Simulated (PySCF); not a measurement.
Spinor energies of Lr⁵⁸⁺ (lawrencium, charge +58)

Start: [Kr] 4d9; 4d3/2 filled at m_j = -1/2, +1/2, +3/2; 4d5/2 filled at m_j = -5/2, -3/2, -1/2, +1/2, +3/2, +5/2. Calculated with PySCF 2.14 in an uncontracted even-tempered set (16 s from 9.9 bohr⁻², ratio 2.8; 14 p from 13 bohr⁻², ratio 2.8; 9 d from 13 bohr⁻², ratio 2.8; 3 f from 54 bohr⁻², ratio 3): generalised Hartree-Fock with the X2C-1e Hamiltonian and a Gaussian nucleus; one run each with spin-orbit coupling (SO) screened by Boettger's factors, then bare. This is a chosen level, not necessarily the ground level.

```
spinor shell  electrons  ε, screened SO (eV)  ε, bare SO (eV)  weight of nominal j (bare SO)  rms radius, bare SO (bohr)
       1s1/2          2            -157052.8        -157044.3                          1.000                      0.0127
       2s1/2          2             -33437.3         -33434.7                          1.000                      0.0517
       2p1/2          2             -32457.6         -32608.0                          1.000                      0.0426
       2p3/2          4             -25643.6         -25613.1                          1.000                      0.0539
       3s1/2          2             -11101.8         -11101.0                          1.000                       0.132
       3p1/2          2             -10658.1         -10693.4                          1.000                       0.124
       3p3/2          4              -8991.0          -8983.4                          1.000                       0.145
       3d3/2          4              -8334.7          -8356.4                          1.000                       0.124
       3d5/2          6              -8022.3          -8009.4                          1.000                       0.130
       4s1/2          2              -4972.6          -4972.4                          1.000                       0.273
       4p1/2          2              -4766.8          -4778.4                          1.000                       0.268
       4p3/2          4              -4222.9          -4220.4                          1.000                       0.307
       4d3/2          3              -3930.4          -3937.6                          1.000                       0.288
       4d5/2          6              -3827.2          -3823.0                          1.000                       0.298
```

| quantity | screened SO | bare SO |
| --- | --- | --- |
| E (hartree) | -35113.77696 | -35123.34672 |
| M_J | 3/2 | 3/2 |
| ⟨J²⟩ | 3.750 | 3.750 |
| ⟨L²⟩ | 6.408 | 6.431 |
| ⟨S²⟩ | 1.158 | 1.180 |

Each row is a mean over spinors that exchange with the open shell spreads, by up to 19.901 eV (4p1/2).

Breit and QED terms are absent; they matter most for the inner s and p1/2 levels.

Densities and radii are taken from the X2C orbitals without a picture-change correction, which distorts them close to the nucleus.
